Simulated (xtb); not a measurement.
The xtb input:
```
$ xtb mol.xyz --gfn 2 --json

# file mol.xyz
13

Sb    -0.00673821     0.00740301     0.43142423
C      0.19254380    -1.82326529    -0.71473966
H      1.11761127    -2.32368584    -0.45225624
H      0.19814442    -1.59192199    -1.77443677
H     -0.63697105    -2.48620389    -0.49681510
C      1.48921748     1.04940145    -0.74378095
H      2.47603995     0.67127683    -0.50237513
H      1.45823690     2.11023739    -0.52301994
H      1.29510059     0.89708791    -1.80001401
C     -1.64668376     0.73532555    -0.78736976
H     -2.55198411     0.18722995    -0.55265593
H     -1.40872327     0.60197337    -1.83717977
H     -1.81427087     1.78768245    -0.58854042
```

Predict the total energy from xtb with GFN2-xTB.

-13.192520 Ha

Give the dipole moment at the level GFN2-xTB.

0.43 D

Estimate the partial charges in atom order that GFN2-xTB returns for this input.

Sb1 0.22, C2 -0.16, H3 0.02, H4 0.04, H5 0.03, C6 -0.16, H7 0.03, H8 0.02, H9 0.04, C10 -0.16, H11 0.02, H12 0.04, H13 0.03

What HOMO-LUMO gap does GFN2-xTB give?

5.11 eV
